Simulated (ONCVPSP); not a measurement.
## Sn (Z = 50): ONCV pseudisation with LDA (Perdew-Wang 92), scalar-relativistic reference atom.

- Element: Sn (Z = 50)
- Generator: ONCVPSP 4.0.1
- Type: optimised norm-conserving Vanderbilt (ONCV)
- Functional: LDA (Perdew-Wang 92)
- Relativity: scalar-relativistic
- Frozen core: [Ar] 3d10
- Valence charge: 22
- Reference configuration: 4s2 4p6 4d10 5s2 5p2
- Partial waves: 4s+5s: rc 1.10 bohr, ncon 4, nbas 7, qcut 11.6 1/bohr, 2 projectors; 4p+5p: rc 1.25 bohr, ncon 5, nbas 8, qcut 14 1/bohr, 2 projectors; 4d: rc 1.20 bohr, ncon 3, nbas 8, qcut 14.4 1/bohr, 2 projectors, debl 0.5 Ha
- Local potential: polynomial inside 0.80 bohr (lpopt 3, dvloc0 0 Ha)
- Core correction: Teter function fitted to the true core (icmod 2), fcfact 0.4

Q: Does this generation succeed?

A: No. ONCVPSP 4.0.1 stopped with "ERROR pspot: first pseudo wave function has node, program will stop": the optimised pseudo-wave of the first projector has a node, so the radial equation cannot be inverted for a potential. It happened in the s channel.

Run time: the ONCVPSP run behind this lasted 0.17 s of wall time on one thread (processor not recorded).
